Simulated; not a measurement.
Neutral manganese, 25 electrons, occupied as [Ar] 3d5 4s2. All-electron calculation, non-relativistic Kohn-Sham, MS2 meta-GGA, spin-polarised, spherical densities, point nucleus; open shells are filled with parallel spins first; meta-GGA in the generalised Kohn-Sham scheme. Program: a radial shooting solver on a logarithmic mesh with Libxc functionals.

Radial electron density D(r) = 4 pi r^2 rho(r):

r (bohr),D(r) (e/bohr),spin D(r)
0.007152,4.755,0.0000682
0.009539,7.509,0.000102
0.01262,11.28,0.000138
0.0167,16.12,0.000155
0.02227,21.76,0.0000924
0.02947,26.78,-0.000171
0.03899,29.67,-0.000827
0.05201,29.05,-0.00200
0.06881,25.65,-0.00279
0.09105,23.03,0.00135
0.1214,25.21,0.0272
0.1607,30.94,0.117
0.2143,32.64,0.372
0.2835,25.00,0.915
0.3752,14.61,1.87
0.5004,11.70,3.13
0.6621,14.57,4.04
0.876,13.78,3.99
1.168,8.182,2.99
1.546,3.586,1.81
2.045,1.680,0.899
2.728,1.028,0.311
3.61,0.5900,0.0348
4.814,0.2183,-0.0274
6.37,0.04652,-0.0126
8.428,0.004914,-0.00203
11.24,0.0001948,-0.000108

D(r) has 3 maxima, at r = 0.0429, 0.196, 0.735 bohr, and minima at 0.0948, 0.469 bohr, inside which lie 2.13, 10.59 electrons.

Timing: the run behind this took 0.23 s of wall time on one thread (processor not recorded).
